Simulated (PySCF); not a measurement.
# Correlation energy of Rn(3+) (radon, charge +3)

[Xe] 4f14 5d10 6s2 6p3, high-spin 4S determinant. Computed with PySCF 2.14 in ANO-RCC-VTZP (8s7p5d3f2g, 93 functions), with scalar relativity by spin-free X2C-1e. Frozen: [Kr] 4d10 4f14; 23 electrons correlated.

```csv
level,correlation energy (mhartree)
CCSD,-640.58
(T),-13.40
CCSD(T),-653.98
```

Diagnostics: T1 = 0.0031, D1 = 0.0108, largest double amplitude 0.035.

Is a single reference adequate?

Yes, within this model without spin-orbit coupling: T1 lies below 0.03 and no double amplitude reaches 0.07.

Spin-orbit coupling is strong in this species, so the high-spin LS determinant is a model state.
